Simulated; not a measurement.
The same ligand exchange along the group F, Cl, Br.

Calculated with an electronic-structure code (gas phase, PBE0-D4/def2-TZVP geometries, no zero-point term in ΔE). CCSD(T)/CBS adds triple-zeta CCSD(T) − MP2 to the extrapolated MP2 energy (def2 sets, frozen cores). This one scheme is used for every species. Functionals use def2-TZVPP. For Br, Mg outer-core shells are correlated without core-valence functions, which leaves a few kJ/mol of doubt a bond. Scalar relativity is left out up to krypton. One conformer a species, not always the lowest.

```tsv
reaction	PBE0-D4 (kJ/mol)	CCSD(T)/CBS(def2) (kJ/mol)
`C[O][Mg][F]` + NH₃ → `C[O][Mg][NH2]` + H–F	122	121
`C[O][Mg][Cl]` + NH₃ → `C[O][Mg][NH2]` + HCl	149	146
`C[O][Mg][Br]` + NH₃ → `C[O][Mg][NH2]` + HBr	159	155
```

Largest T1 diagnostic: 0.012, for `C[O][Mg][F]`.

Wall-clock times of runs on species here: PBE0-D4/def2-TZVP vibrational analysis (8 runs), 1.2 s to 2.1 min each. They ran on 2 to 4 threads of various AMD EPYC, Arm Neoverse and Intel Xeon processors (where recorded). Some shared hosts; development build.
